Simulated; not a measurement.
Species: Pa25+. Configuration: [Kr] 4d10 4f14 5s2 5p4 (the NIST ground configuration). Method: Dirac Kohn-Sham, BLYP, spin-unpolarised, spherical densities, finite nucleus; open shells fill j = l - 1/2 first; Fermi nuclear charge, rms radius 5.6995 fm; computed with a radial shooting solver on a logarithmic mesh with Libxc functionals.

Normalised radial functions P(r) = r R(r) (large component), r in bohr:

r,4d3/2,4f5/2,5p1/2
0.001063,0.0002,0.0000,0.0279
0.001384,0.0003,0.0000,0.0358
0.001802,0.0005,0.0000,0.0462
0.002346,0.0010,0.0000,0.0602
0.003055,0.0018,0.0000,0.0790
0.003977,0.0033,0.0000,0.1042
0.005179,0.0061,0.0000,0.1377
0.006744,0.0114,0.0001,0.1816
0.008781,0.0212,0.0003,0.2369
0.01143,0.0395,0.0007,0.3026
0.01489,0.0726,0.0017,0.3727
0.01923,0.1286,0.0041,0.4312
0.02504,0.2247,0.0099,0.4559
0.03261,0.3754,0.0233,0.4065
0.04246,0.5890,0.0530,0.2435
0.05529,0.8470,0.1149,-0.0432
0.072,1.0760,0.2342,-0.3883
0.09375,1.1305,0.4418,-0.6203
0.1221,0.8307,0.7581,-0.5162
0.159,0.0922,1.1597,0.0065
0.207,-0.9037,1.5478,0.6681
0.2695,-1.7001,1.7611,0.8850
0.3509,-1.8673,1.6651,0.2819
0.4533,-1.4220,1.2871,-0.7586
0.5903,-0.7412,0.7689,-1.4676
0.7686,-0.2507,0.3332,-1.3144
1.001,-0.0494,0.0944,-0.6667
1.303,-0.0049,0.0153,-0.1846
1.697,-0.0002,0.0012,-0.0249
2.21,0.0000,0.0000,-0.0013

4d3/2: eigenvalue -1316.8 eV, 1 radial node at r = 0.163 bohr, <r> = 0.353 bohr, 90 % of the charge inside 0.523 bohr. 4f5/2: eigenvalue -952.68 eV, 0 radial nodes, <r> = 0.350 bohr, 90 % of the charge inside 0.540 bohr. 5p1/2: eigenvalue -786.46 eV, 3 radial nodes at r = 0.0534, 0.159, 0.377 bohr, <r> = 0.657 bohr, 90 % of the charge inside 0.923 bohr.

Timing: the calculation behind this needed 0.14 s (wall time) on one thread (processor not recorded).
